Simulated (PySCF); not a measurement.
Simulated outer-valence photoelectron spectrum of `O=CCO[SiH3]`. Computed with EOM-IP-CCSD/aug-cc-pVDZ in PySCF, restricted Hartree–Fock reference, 9 core orbitals frozen, non-relativistic, gas phase, PBE0-D3(BJ)/def2-SVP geometry.

Each root has a Gaussian of 0.8 eV full width with its one-hole share as area; cross sections and vibrations are left out, and the highest printed point is 100.

```
ionisation energy (eV)  intensity
                   9.0          0
                   9.2          2
                   9.4          7
                   9.6         21
                   9.8         41
                  10.0         57
                  10.2         60
                  10.4         55
                  10.6         54
                  10.8         60
                  11.0         58
                  11.2         45
                  11.4         32
                  11.6         33
                  11.8         47
                  12.0         58
                  12.2         56
                  12.4         47
                  12.6         49
                  12.8         68
                  13.0         90
                  13.2        100
                  13.4         96
                  13.6         85
                  13.8         77
                  14.0         68
                  14.2         53
                  14.4         32
                  14.6         21
                  14.8         25
                  15.0         42
                  15.2         59
                  15.4         66
                  15.6         65
                  15.8         66
                  16.0         63
                  16.2         49
                  16.4         29
                  16.6         12
                  16.8          4
                  17.0          1
                  17.2          0
```

Task: Where are the maxima, and how many lines lie under the curve?

Result: 6 maxima, at 10.1, 10.9, 12.1, 13.2, 15.4 and 15.8 eV, from 8 lines. At this width some lines have no maximum of their own.

Task: List the lines with their holes.

Result: 
```tsv
E (eV)	leading hole (HF orbital)	area	Koopmans (eV)
10.09	HOMO	0.95	11.60
10.93	HOMO-1	0.95	12.35
12.04	HOMO-2	0.95	13.17
12.98	HOMO-3	0.95	13.66
13.38	HOMO-4	0.94	14.81
14.01	HOMO-5	0.94	14.95
15.28	HOMO-6	0.94	16.85
16.00	HOMO-7	0.93	17.92
```

The widest gap, 1.27 eV, lies between 14.01 and 15.28 eV. Only orbitals with −ε under 21 eV, eight at most, were ionised, so the high end of the curve may lack lines.

The values belong to the conformer `[O:1]=[CH:2][CH2:3][O:4][SiH3:5]`: O1–C2–C3–O4 180°, C2–C3–O4–Si5 -178°.

The PySCF run behind this (11 atoms in its input) took 8.3 min of wall time on one thread (processor not recorded).
